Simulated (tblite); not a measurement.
Species: C5H6NO2S (charge -1).
SMILES with atom numbers: `[CH3:1][C@@:2]([S-:3])([CH2:4][C:5]#[N:6])[C:7](=[O:8])[OH:9]` (hydrogens: H10, H11, H12 on C1; H13, H14 on C4; H15 on O9)

Geometry (GFN2-xTB, Å), atoms numbered from 1 in this order:
```
atom  x, y, z in Å
C1    -0.1413    1.5438   -0.5865
C2     0.1427    0.3634    0.3251
S3     0.9354    0.8461    1.8882
C4    -1.1107   -0.4882    0.5972
C5    -1.6763   -1.0179   -0.6044
N6    -2.1284   -1.4268   -1.5773
C7     1.3583   -0.4012   -0.0351
O8     2.3012   -0.0038   -0.7017
O9     1.3531   -1.6986    0.4235
H10    0.8011    2.0280   -0.8317
H11   -0.6212    1.2112   -1.5092
H12   -0.7865    2.2609   -0.0798
H13   -1.8509    0.1385    1.1051
H14   -0.8316   -1.3111    1.2598
H15    2.2506   -2.0364    0.3046
```

Calculated harmonic vibrations of the isolated species, GFN2-xTB (tblite), most abundant isotopes, no scaling. This tight-binding method is rough: wavenumbers can miss measured ones by several per cent, in bad cases by 10 to 20. One conformer, not necessarily the lowest.

Harmonic wavenumbers (cm⁻¹): 51.2, 106.0, 148.2, 159.8, 176.2, 214.3, 271.4, 296.3, 315.8, 386.8, 441.0, 471.5, 498.3, 572.8, 617.6, 710.8, 757.6, 879.8, 930.6, 1007.7, 1048.6, 1075.9, 1094.8, 1155.7, 1192.0, 1250.0, 1283.7, 1392.7, 1413.3, 1483.0, 1493.0, 1700.8, 2374.4, 2937.6, 2969.6, 2975.0, 3002.8, 3040.9, 3504.6.

A = 1957, B = 1123, C = 992.5 MHz; mass 144.012 u (most abundant isotopes); point group C1, symmetry number 1.

**Question.** What is the zero-point energy?

**Answer.** ½Σν̃ = 22701 cm⁻¹ = 64.91 kcal/mol.

**Question.** Give the ideal-gas entropy at 500 K and 1 bar in the rigid-rotor, harmonic-oscillator model (classical rotation).

**Answer.** Translation 43.40, rotation 30.92, vibration 45.93: S = 120.2 cal/(mol K).

**Question.** And Cp and H(500 K) − H(0)?

**Answer.** Cp = 50.27 cal/(mol K), of which vibrations give 42.32 (their classical limit is 39 R = 77.5); H(500 K) − H(0) = 15.75 kcal/mol without the zero-point energy, 11.77 from vibrations.

**Question.** Blend soft modes into free rotors: weight 1/[1 + (100 cm⁻¹/ν̃)⁴] for the oscillator and the rest for a rotor with moment μB/(μ + B), μ = h/(8π²ν), B = 10⁻⁴⁴ kg m². What vibrational entropy results?

**Answer.** 43.54 cal/(mol K) in place of 45.93, which changes −T·S at 500 K by +1.19 kcal/mol.

**Question.** How do the functions run with temperature in this model?

**Answer.** 
| T (K) | S (cal/(mol K)) | Cp (cal/(mol K)) | H − H(0) (kcal/mol) | G − H(0) (kcal/mol) | ln q(vib) |
| --- | --- | --- | --- | --- | --- |
| 100 | 68.6 | 18.6 | 1.24 | -5.62 | 1.31 |
| 200 | 84.8 | 28.7 | 3.63 | -13.32 | 3.78 |
| 300 | 98.0 | 37.1 | 6.93 | -22.48 | 6.34 |
| 800 | 146.8 | 62.4 | 32.82 | -84.60 | 17.94 |
| 1000 | 161.3 | 67.5 | 45.83 | -115.44 | 21.92 |

q(vib) and H(0) count from the zero-point level.

**Question.** Which modes carry the vibrational entropy at 500 K?

**Answer.** 51.2 cm⁻¹: 5.79; 106.0 cm⁻¹: 4.35; 148.2 cm⁻¹: 3.70; 159.8 cm⁻¹: 3.55; 176.2 cm⁻¹: 3.36; 214.3 cm⁻¹: 2.98 cal/(mol K); the other 33 give 22.20 together.

Hindered rotation and anharmonicity are outside this model. Other conformers, if any are populated, would add a mixing term that is left out. The structure is chiral; the term R ln 2 for an equal mix with its mirror image is left out.

Time and hardware: the GFN2-xTB harmonic vibrations run behind this (15 atoms in its input) took 0.53 s on one thread of Arm Neoverse V1, with a peak memory of 0.18 GiB. The host was shared with other jobs, which can slow a run.
